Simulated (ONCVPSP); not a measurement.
**Scattering properties, ONCV potential for rhenium (Re)**

* Element: Re (Z = 75)
* Generator: ONCVPSP 4.0.1
* Type: optimised norm-conserving Vanderbilt (ONCV)
* Functional: PBE
* Relativity: scalar-relativistic
* Frozen core: [Kr] 4d10 4f14 5s2
* Valence charge: 13
* Reference configuration: 5p6 5d5 6s1 6p1
* Partial waves: 6s: rc 2.15 bohr, ncon 3, nbas 7, qcut 2.7 1/bohr, 1 projector; 5p+6p: rc 2.05 bohr, ncon 3, nbas 7, qcut 7.4 1/bohr, 2 projectors; 5d: rc 2.20 bohr, ncon 4, nbas 9, qcut 7 1/bohr, 2 projectors, debl 1.4 Ha
* Local potential: polynomial inside 1.70 bohr (lpopt 5, dvloc0 0 Ha)
* Core correction: polynomial model core, fcfact 0.6

The phase is arctan(r·R′/R) of the radial function R(r), unwrapped; energies in Ha, scanned from -3 to 5 Ha. A pole is an energy at which the radial function vanishes at the test radius. The pseudo phase is shifted by a multiple of π to meet the all-electron one at the reference energy, and phase errors are pseudo minus all-electron; the curves can meet again beyond the range given. Levels narrower than the energy grid can be missing from the lists of poles.

Question: For each channel, where are the poles, and over which energies does the pseudopotential scatter like the atom?

Answer:

| channel | radius (bohr) | reference energy (Ha) | poles, all-electron | poles, pseudo | unbroken range about the reference energy with phases within 0.05 rad | phase error 1 Ha above the reference energy (rad) |
| --- | --- | --- | --- | --- | --- | --- |
| s | 2.18 | -0.26 | 2.29 | -2.78, 1.53 | -2.7 to 1.0 | -0.038 |
| p | 2.08 | -0.08 | -1.58, 4.13 | -1.58, 3.95 | the whole range | -0.004 |
| d | 2.24 | -0.25 | 0.28 | 0.28 | the whole range | +0.000 |

Note: ghosts flagged at negative energy: s at -76.0 eV; no localised positive-energy state flagged. A true bound ghost makes a file unfit for plane-wave use.

Phases in the p channel:

```
E (Ha)  all-electron  pseudo
 -2.98         1.223   1.223
 -2.54         1.086   1.086
 -2.10         0.190   0.189
 -1.66        -1.506  -1.507
 -1.22        -1.727  -1.728
 -0.78        -1.848  -1.848
 -0.34        -1.983  -1.983
  0.10        -2.215  -2.215
  0.54        -2.753  -2.754
  0.98        -3.668  -3.673
  1.42        -4.189  -4.193
  1.86        -4.406  -4.411
  2.30        -4.518  -4.524
  2.74        -4.588  -4.594
  3.18        -4.637  -4.644
  3.62        -4.675  -4.685
  4.06        -4.707  -4.721
  4.50        -4.737  -4.757
  4.94        -4.767  -4.798
```

The ONCVPSP run behind this needed 3.5 s (wall time) on one thread (processor not recorded).
